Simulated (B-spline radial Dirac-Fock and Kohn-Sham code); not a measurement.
Scattering functions of Es⁹⁸⁺

System: einsteinium as Es⁹⁸⁺, configuration 1s1.

Model: Dirac-Fock orbitals of the configuration average with a finite nucleus. Program: an atomic code on a B-spline grid. f₀ is the Fourier transform of the spherical electron density, S the Waller-Hartree incoherent function, and s = sin θ/λ.

| s (Å⁻¹) | f₀ | S |
| --- | --- | --- |
| 0 | 1.000 | 0.000 |
| 0.05 | 1.000 | 0.000 |
| 0.1 | 1.000 | 0.000 |
| 0.15 | 1.000 | 0.000 |
| 0.2 | 1.000 | 0.000 |
| 0.25 | 1.000 | 0.000 |
| 0.3 | 1.000 | 0.000 |
| 0.35 | 1.000 | 0.000 |
| 0.4 | 1.000 | 0.000 |
| 0.45 | 1.000 | 0.001 |
| 0.5 | 1.000 | 0.001 |
| 0.6 | 0.999 | 0.001 |
| 0.7 | 0.999 | 0.001 |
| 0.8 | 0.999 | 0.002 |
| 0.9 | 0.999 | 0.002 |
| 1 | 0.998 | 0.003 |
| 1.1 | 0.998 | 0.004 |
| 1.2 | 0.998 | 0.004 |
| 1.4 | 0.997 | 0.006 |
| 1.6 | 0.996 | 0.008 |
| 1.8 | 0.995 | 0.010 |
| 2 | 0.994 | 0.012 |
| 2.5 | 0.991 | 0.019 |
| 3 | 0.986 | 0.027 |
| 3.5 | 0.982 | 0.036 |
| 4 | 0.976 | 0.047 |
| 5 | 0.963 | 0.072 |
| 6 | 0.948 | 0.102 |

f₀ starts at the number of electrons, 1. The sum of ⟨r²⟩ over the electrons is 0.0002068 bohr².

Values without a named source are computed, but for edge energies of neutral atoms, which are taken from tables.
